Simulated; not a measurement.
Reactions of `C[SiH](C)[AlH2]`.

Computed with an electronic-structure code on PBE0-D4/def2-TZVP structures; ΔE is electronic, products minus reactants. CBS: MP2 limit from def2 TZ/QZ plus the TZ coupled-cluster correction, frozen cores. This one scheme is used for every species. Double bonds are as drawn, so ΔE can hold a change between cis and trans. DFT in def2-TZVPP. B3LYP here is the variant with VWN-RPA as its local correlation; programs differ in this. def2 core potentials past Kr. For Sb, Te outer-core shells are correlated without core-valence functions, which leaves a few kJ/mol of doubt a bond. Each species was taken in one conformer, which may not be the lowest.

```tsv
reaction	PBE-D4 (kcal/mol)	CCSD/CBS(def2) (kcal/mol)	B3LYP-D4 (kcal/mol)	CCSD(T)/CBS(def2) (kcal/mol)
`C[SiH](C)[AlH2]` + `C[SiH2][AlH][O][SiH3]` → `C[SiH]([AlH2])O[SiH3]` + `[CH3][AlH][SiH2]C`	14.8	14.5	14.5	14.7
`C[SiH](C)[AlH2]` + NH₃ → `C[SiH](N)[AlH2]` + CH₄	-10.6	-12.0	-12.6	-11.7
`C[SiH](C)[AlH2]` + `O[SiH3]` → `C[SiH](C)O[SiH3]` + `[AlH3]`	-24.0	-31.1	-31.0	-30.3
`C[SiH](C)[AlH2]` + `C/C=C/S` → `C/C=C\[S][AlH2]` + `C[SiH2]C`	-27.7	-29.5	-28.1	-30.5
`C[SiH](C)[AlH2]` + `CCC[TeH]` → `[AlH2][CH2]C[TeH]` + `C[SiH](C)C`	-7.7	-9.6	-10.0	-9.7
`C[SiH](C)[AlH2]` → `[CH3][AlH][SiH2]C`	-2.2	-1.9	-1.9	-1.9
`C[SiH](C)[AlH2]` + `CC[NH][SbH2]` → `C[SiH]([AlH2])[SbH2]` + `CCNC`	-7.8	-2.9	-3.1	-3.8
`C[SiH](C)[AlH2]` + `C=C[SiH3]` → `C=C[SiH2][AlH2]` + `C[SiH2]C`	-2.3	-2.2	-2.2	-2.1
`C[SiH](C)[AlH2]` + `CNP` → `C[SiH](C)NP` + `[CH3][AlH2]`	-31.6	-37.0	-36.0	-36.9
`C[SiH](C)[AlH2]` + `[NH2][AlH2]` → `C[SiH](C)[NH][AlH2]` + `[AlH3]`	-11.2	-16.5	-16.0	-16.2
```

Largest T1 diagnostic: 0.014, for `C[SiH]([AlH2])[SbH2]`.

Wall times of runs on species here (4 to 15 atoms): PBE-D4/def2-TZVPP single point (26 runs), 0.3 to 11 s each on 2 to 4 threads, plus one NVIDIA H100 GPU for 2 of the runs; CCSD(T)/def2-TZVPP single point (26 runs), 0.55 s to 13 min each on 2 to 4 threads, plus one NVIDIA H100 GPU for 2 of the runs. They ran on various AMD EPYC, Arm Neoverse and Intel Xeon processors (where recorded). Some hosts and some GPUs were shared with other jobs. The program was a development build.
